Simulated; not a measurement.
The numbers below are computed, except where a source is named.
Problem. Ionisation of Bh, [Rn] 5f14 6d5 7s2, to Bh+, [Rn] 5f14 6d4 7s2, under several functionals. Scalar-relativistic Kohn-Sham, spin-polarised, spherical densities, point nucleus; open shells are filled with parallel spins first (spin-orbit coupling, left out, can overturn this in heavy ions); a radial shooting solver on a logarithmic mesh with Libxc functionals. Known Delta-SCF values: LDA (Slater exchange, VWN5 correlation) 9.599 eV; Wu-Cohen GGA 9.475 eV. What does XLYP give, and what is its highest occupied eigenvalue?

Solution. 9.157 eV by Delta-SCF; the 6d eigenvalue is -4.957 eV. NIST: 7.7 eV (semi-empirical).

Time and hardware: 16 timed runs behind this needed 0.51 to 0.58 s of wall time each (median 0.54 s), on one thread (processor not recorded).
